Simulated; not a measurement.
The numbers below are computed, except where a source is named.
All-electron atom: Fm11+ in [Hg] 5f7 6p2 (the NIST ground configuration).

Level of theory: scalar-relativistic Kohn-Sham, SCAN, spin-polarised, spherical densities, finite nucleus; open shells are filled with parallel spins first (spin-orbit coupling, left out, can overturn this in heavy ions); meta-GGA in the generalised Kohn-Sham scheme; Fermi nuclear charge, rms radius 5.89 fm (estimated from 0.836 A^(1/3) + 0.57 fm) (a radial shooting solver on a logarithmic mesh with Libxc functionals).

Energy parts (hartree):
total: -34664.6427
kinetic: 42365.2946
electron-nucleus: -88604.7834
Hartree: 12119.7650
exchange-correlation: -544.9190

Orbitals (lengths in bohr, moments of r in powers of bohr; r(max) is where P^2 peaks):
orbital  occ.  eigenvalue (hartree)    r(max)   <1/r>
1s up       1             -5251.371  0.006917   143.8
1s down     1             -5251.366  0.006917   143.8
2s up       1             -1021.914   0.04222   33.98
2s down     1             -1021.907   0.04222   33.98
2p up       3             -822.6464   0.03707   26.92
2p down     3             -822.6373   0.03707   26.92
3s up       1             -270.5972    0.1202   12.41
3s down     1             -270.5499    0.1202   12.41
3p up       3             -216.1568    0.1252   10.46
3p down     3             -216.1018    0.1251   10.46
3d up       5             -174.7407    0.1030   9.589
3d down     5             -174.6894    0.1029   9.590
4s up       1             -77.61938    0.2668   5.436
4s down     1             -77.57944    0.2669   5.434
4p up       3             -59.84082    0.2890   4.675
4p down     3             -59.80572    0.2891   4.674
4d up       5             -43.98587    0.2915   4.213
4d down     5             -43.94105    0.2917   4.214
4f up       7             -28.01986    0.2496   3.872
4f down     7             -27.94986    0.2498   3.873
5s up       1             -23.21810    0.5430   2.510
5s down     1             -23.03574    0.5422   2.519
5p up       3             -17.51264    0.6079   2.148
5p down     3             -17.29263    0.6060   2.155
5d up       5             -11.99522    0.6732   1.834
5d down     5             -11.73471    0.6703   1.841
5f up       7              -6.77116    0.7819   1.428
6s up       1              -8.43427     1.091   1.180
6s down     1              -8.18267     1.089   1.181
6p up       2              -6.74738     1.258  0.9967

The highest occupied level is 6p up at -183.61 eV. Summed over all electrons, <r^2> = 26.42 bohr^2, which gives a Langevin (diamagnetic) susceptibility term of -20.9 x 10^-6 cm^3/mol. The density falls to 0.001 e/bohr^3 at r = 2.49 bohr. The spin density at the nucleus is -139.0 e/bohr^3 (1s -5.3, 2s -9.1, 3s -42.3, 4s 66.0, 5s -130.0, 6s -18.2). For comparison, the ionisation energy in NIST's Atomic Spectra Database is 209 eV (theoretical). In exact Kohn-Sham theory the highest level is minus the ionisation energy, but local and semilocal functionals leave it too shallow, through self-interaction and a potential that decays too fast; potentials with the right tail come closer. The electron density at the nucleus is 1.368e+07 e/bohr^3 (large components only). Spin moment in Bohr magnetons: 9.

Empty levels of this run are not shown, since the potential may be unsettled where no density lies.

Run time: the run behind this needed 0.32 s of wall time on one thread (processor not recorded).
